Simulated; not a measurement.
Cost and result for the atomization energy of `C[SiH]1CO1` (10 atoms, 10 bonds).

Cartesian coordinates in Å:
```
C -1.047 0.198 -1.159
Si 0.534 -0.152 -0.261
C 0.748 0.066 1.518
O 0.503 -1.280 0.959
H -0.978 1.135 -1.717
H -1.877 0.269 -0.455
H -1.265 -0.601 -1.873
H 1.717 -0.201 -1.152
H 1.728 0.157 1.981
H -0.064 0.407 2.159
```

Charge 0, multiplicity 1. The structure was optimised at the PBE0-D4/def2-TZVP level. Program: an electronic-structure code. All runs use 2 threads of an Arm Neoverse V2 on a shared host. Times are those of one run each, without the atoms' runs, and a repeat can differ threefold. Electronic energies, without spin–orbit coupling; frozen cores. CCSD(T)/CBS adds CCSD(T) − MP2 in def2-TZVPP to the MP2 limit, and its time is that of the two runs behind it. T1 = 0.013. B3LYP takes the VWN-RPA correlation (the form of Gaussian; ORCA's B3LYP/G).

CCSD(T)/CBS is a level of theory with its own doubt, some kJ/mol a heavy atom from the limit and from the frozen cores, so smaller differences don't rank the functionals.

```tsv
level	functions	wall time
LDA (SPW92)/def2-TZVPP	219	1.4 s
revPBE-D4/def2-TZVPP	219	2.2 s
BHLYP-D4/def2-TZVPP	219	3.4 s
CCSD(T)/def2-SVP	90	3.5 s
CAM-B3LYP-D4/def2-TZVPP	219	3.7 s
B3LYP-D4/def2-TZVPP (with forces)	219	5.5 s
r2SCAN-D4/def2-TZVPP (with forces)	219	6 s
r2SCANh-D4/def2-TZVPP	219	6 s
B2PLYP/def2-TZVPP	219	6 s
ωB97M-V/def2-TZVPP (with forces)	219	13 s
MP2/def2-QZVPP	421	26 s
CCSD(T)/def2-TZVPP	219	100 s
CCSD(T)/CBS(def2)	–	2.1 min
```

Task: What atomization energy does each give, and how far from CCSD(T)/CBS? (Estimate.)

Result: Computed: 
```tsv
level	atomization (kJ/mol)	difference from CCSD(T)/CBS	per bond
LDA (SPW92)/def2-TZVPP	4262.4	522.8	52.3
revPBE-D4/def2-TZVPP	3713.8	-25.8	-2.6
BHLYP-D4/def2-TZVPP	3624.7	-114.9	-11.5
CCSD(T)/def2-SVP	3504.4	-235.2	-23.5
CAM-B3LYP-D4/def2-TZVPP	3749.0	9.4	0.9
B3LYP-D4/def2-TZVPP (with forces)	3730.8	-8.8	-0.9
r2SCAN-D4/def2-TZVPP (with forces)	3752.1	12.5	1.2
r2SCANh-D4/def2-TZVPP	3728.3	-11.3	-1.1
B2PLYP/def2-TZVPP	3697.4	-42.2	-4.2
ωB97M-V/def2-TZVPP (with forces)	3750.0	10.4	1.0
MP2/def2-QZVPP	3755.7	16.1	1.6
CCSD(T)/def2-TZVPP	3642.3	-97.3	-9.7
CCSD(T)/CBS(def2)	3739.6	0.0	0.0
```

At CCSD(T), def2-SVP lies −235.3 kJ/mol from the extrapolated value and def2-TZVPP −97.4 kJ/mol: correlation converges slowly with the basis, and small sets miss more of it in the bonded molecule than in its fragments. Leaving LDA and LC-ωPBE aside and taking each functional with its dispersion term where it has one, the values, not all of them listed here, spread over 176.5 kJ/mol, from BHLYP-D4 to PBE-D4. LDA lies +478.0 kJ/mol from PBE without D4, its usual overbinding. From r2SCAN to r2SCAN0 (25 % exact exchange), in def2-TZVPP and without D4, the atomization energy moves by −58.4 kJ/mol: exact exchange takes away binding that semilocal exchange gives to molecules.
